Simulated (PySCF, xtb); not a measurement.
C2H7BClNO, SMILES O(C)B(Cl)NC.

GFN2-xTB in xtb at its own geometry gives an orbital gap of 6.41 eV and a dipole moment of 5.06 D.

Geometry: B3LYP-D3(BJ)/def2-SVP. Other conformers were not sampled.

Task: What does HF/def2-TZVP in PySCF give? (Estimate from the structure and the level; the computed values follow.)

Result: gap 13.97 eV (levels -10.83 and 3.14 eV), dipole 3.85 D.
